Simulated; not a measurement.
Reactions of `C[N]([GeH3])[SiH2]F`.

Computed with an electronic-structure code on PBE0-D4/def2-TZVP structures; ΔE is electronic, products minus reactants. CBS: MP2 limit from def2 TZ/QZ plus the TZ coupled-cluster correction, frozen cores. DFT in def2-TZVPP. def2 core potentials past Kr. For Ge, Sn outer-core shells are correlated without core-valence functions, which leaves a few kJ/mol of doubt a bond. Scalar relativity is left out up to krypton. Each species was taken in one conformer, which may not be the lowest.

```
                                                                                       reaction  PBE-D4 (kJ/mol)  CCSD(T)/CBS(def2) (kJ/mol)
`C[N]([GeH3])[SiH2]F` + `O[SiH](O)C[SiH](O)Cl` → `C[N]([GeH3])[SiH](O)F` + `O[SiH2]C[SiH](O)Cl`               11                           9
                          `C[N]([GeH3])[SiH2]F` + `c1ccccc1` → `[GeH3][c]1ccccc1` + `CN[SiH2]F`               18                          22
                                   `C[N]([GeH3])[SiH2]F` + `CBO` → `CBO[SiH2]F` + `C[NH][GeH3]`              -13                         -19
                         `C[N]([GeH3])[SiH2]F` + `FC[SiH3]` → `FC[SiH2][SiH2]F` + `C[NH][GeH3]`               73                          95
                    `C[N]([GeH3])[SiH2]F` + `NCO[SiH3]` → `C[N]([SiH3])[GeH3]` + `NC(F)O[SiH3]`              169                         187
      `C[N]([GeH3])[SiH2]F` + `[AlH2][CH2][SiH3]` → `F[SiH2][CH2][AlH2]` + `C[N]([SiH3])[GeH3]`               19                          18
        `C[N]([GeH3])[SiH2]F` + `F[Si]1([SiH3])CS1` → `F[Si]1([GeH3])CS1` + `CN([SiH3])[SiH2]F`              -52                         -57
                `C[N]([GeH3])[SiH2]F` + `NC(F)O[SiH3]` → `NC(F)O[SiH2]F` + `C[N]([SiH3])[GeH3]`                8                           7
   `C[N]([GeH3])[SiH2]F` + `C[O][SnH]([OH])[Cl]` → `C[N]([GeH3])[SiH2]O` + `C[O][SnH]([F])[Cl]`               12                          18
                         `C[N]([GeH3])[SiH2]F` + `N[SiH2]S` → `N[SiH2]S[SiH2]F` + `C[NH][GeH3]`               -3                           9
```

Largest T1 diagnostic: 0.014, for `C[O][SnH]([F])[Cl]`.

Wall-clock times of runs on species here (8 to 15 atoms): PBE-D4/def2-TZVPP single point (26 runs), 1.2 to 18 s each on 2 to 4 threads, plus one NVIDIA H100 GPU for 6 of the runs; PBE0-D4/def2-TZVP vibrational analysis (15 runs), 39 s to 9.5 min each on 2 to 4 threads, plus one NVIDIA H100 GPU for 2 of the runs. They ran on various AMD EPYC, Arm Neoverse and Intel Xeon processors (where recorded). Some hosts and some GPUs were shared, and the program was a development build.
